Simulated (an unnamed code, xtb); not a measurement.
# C4H9BS2: which of two isomers lies lower

Structure X: `CCB1SCCS1`, a singlet. Structure Y: `CB1SCCCS1`, a singlet. Both are isolated molecules in the gas phase, relaxed with PBE0-D3(BJ)/def2-SVP; the shapes shown needn't be the lowest conformers.

X (Å):

```
atom   x (Å)    y (Å)    z (Å)
   C  1.4175   4.2163   0.9403
   C  2.4148   3.0792   1.1317
   C  2.2583  -0.7345  -0.6640
   C  1.2591   0.0027  -1.5291
   B  2.1725   1.7883   0.2688
   S  3.3920   0.4662   0.1225
   S  0.6491   1.4817  -0.6425
   H  1.6425   5.0737   1.5930
   H  0.3897   3.8908   1.1678
   H  1.4169   4.5794  -0.0991
   H  3.4464   3.4298   0.9470
   H  2.4254   2.7523   2.1888
   H  1.7504  -1.2939   0.1371
   H  2.8570  -1.4433  -1.2553
   H  1.7240   0.3445  -2.4671
   H  0.3975  -0.6334  -1.7810
```

Y (Å):

```
atom    x (Å)    y (Å)    z (Å)
   C  -1.2745  -1.0871  -1.6650
   C   2.3865   0.4664   0.1533
   C   1.7933   1.8561   0.2863
   C   0.4645   1.8972   1.0169
   B  -0.2550  -0.2196  -0.8333
   S   1.4775  -0.6699  -0.9485
   S  -0.9363   1.1267   0.1364
   H  -0.8199  -1.5158  -2.5710
   H  -2.1705  -0.5182  -1.9565
   H  -1.6155  -1.9324  -1.0426
   H   2.4788  -0.0129   1.1409
   H   3.3975   0.5225  -0.2753
   H   1.6911   2.3194  -0.7088
   H   2.5094   2.4755   0.8538
   H   0.1522   2.9384   1.1825
   H   0.5508   1.4229   2.0074
```

**Question.** Estimate E(Y) − E(X) at the level CCSD(T)/def2-SVP + ΔMP2/def2-TZVPP.

**Answer.** Too close to call at this level: CCSD(T)/def2-SVP + ΔMP2/def2-TZVPP gives E(Y) − E(X) = −1.23 kJ/mol.

How the difference moves with the method:

| level | geometry | E(Y) − E(X) (kJ/mol) | departure from the last row (kJ/mol) | job, with rough time for the two |
| --- | --- | --- | --- | --- |
| GFN2-xTB | GFN2-xTB | −2.62 | −1.39 | optimisation |
| HF/STO-3G | GFN2-xTB | +6.31 | +7.55 | single point, 0.4 s |
| r2SCAN-D4/def2-SVP | GFN2-xTB | −7.94 | −6.71 | single point, 4.1 s |
| PBE0-D3(BJ)/def2-SVP | PBE0-D3(BJ)/def2-SVP | −6.87 | −5.63 | optimisation, 68 s |
| HF/def2-SVP | PBE0-D3(BJ)/def2-SVP | −4.22 | −2.98 | part of the CCSD(T) run |
| MP2/def2-SVP | PBE0-D3(BJ)/def2-SVP | −2.24 | −1.01 | part of the CCSD(T) run |
| CCSD(T)/def2-SVP | PBE0-D3(BJ)/def2-SVP | −2.55 | −1.31 | single point |
| CCSD(T)/def2-SVP + ΔMP2/def2-TZVPP | PBE0-D3(BJ)/def2-SVP | −1.23 |  | single point, 73 s |

As drawn, both hold the same kinds of bond in the same numbers. Structure X has a 5-membered ring, Y a 6-membered ring.

The largest departure from CCSD(T)/def2-SVP + ΔMP2/def2-TZVPP is that of HF/STO-3G, 7.55 kJ/mol. The last row adds to CCSD(T) the change of the MP2 difference between the two basis sets, here +1.31 kJ/mol.

With thermal terms from frequencies at re-optimised GFN2-xTB minima (ideal gas, soft modes damped towards free rotors, one conformer each, 298.15 K, 1 atm): on the last row, ΔE + ΔZPE = −1.73, ΔH = −1.73, ΔG = −1.84 kJ/mol.

The correlated steps freeze 15 core orbitals. Codes used: unnamed code, xtb 6.7.1; the last row on 4 threads of Arm Neoverse V2 on a shared host.

Wall times with 16 atoms in the input: unnamed code (10 runs), 0.2 to 36 s each. They ran on 4 threads of Arm Neoverse V2. Each time covers all that its run computed. The machines were shared with other jobs. The unnamed code was a development build.
